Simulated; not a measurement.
All-electron atom: neutral darmstadtium in [Rn] 5f14 6d9 7s1 (a chosen configuration; the ground configuration is not known).

Method: scalar-relativistic Kohn-Sham, PBE, spin-unpolarised, spherical densities, finite nucleus; Fermi nuclear charge, rms radius 6.05 fm (estimated from 0.836 A^(1/3) + 0.57 fm); computed with a radial shooting solver on a logarithmic mesh with Libxc functionals.

Energy parts (Ry):
total: -89348.5919
kinetic: 116410.2756
electron-nucleus: -236488.2750
Hartree: 32047.8954
exchange-correlation: -1318.4879

Orbitals (lengths in bohr, moments of r in powers of bohr; r(max) is where P^2 peaks; r(90%) holds 90 % of the orbital's charge):
orbital	occ.	eigenvalue (Ry)	<r^4>	r(max)	r(90%)
1s	2	-13444.25	6.990e-08	0.005536	0.0193
2s	2	-2711.957	8.617e-06	0.03555	0.0674
2p	6	-2064.436	0.00001009	0.03264	0.0700
3s	2	-722.6526	0.0003060	0.1026	0.164
3p	6	-549.4044	0.0004420	0.1106	0.180
3d	10	-439.9504	0.0003550	0.09151	0.171
4s	2	-203.7588	0.005734	0.2274	0.339
4p	6	-147.6531	0.009133	0.2531	0.381
4d	10	-105.9809	0.01112	0.2558	0.402
4f	14	-66.69542	0.01026	0.2160	0.396
5s	2	-51.41797	0.08449	0.4546	0.661
5p	6	-32.87027	0.1527	0.5186	0.767
5d	10	-17.85450	0.2671	0.5714	0.884
6s	2	-8.67564	1.581	0.9108	1.37
5f	14	-4.09423	0.7522	0.6394	1.14
6p	6	-3.87225	4.242	1.109	1.76
7s	1	-0.58539	104.3	2.222	3.93
6d	9	-0.41950	40.06	1.493	3.03

The highest occupied level is 6d at -5.708 eV. The density falls to 0.001 e/bohr^3 at r = 4.44 bohr. Summed over all electrons, <r^2> = 79.62 bohr^2, which gives a Langevin (diamagnetic) susceptibility term of -63.1 x 10^-6 cm^3/mol.

The calculation behind this took 0.22 s of wall time on one thread (processor not recorded).
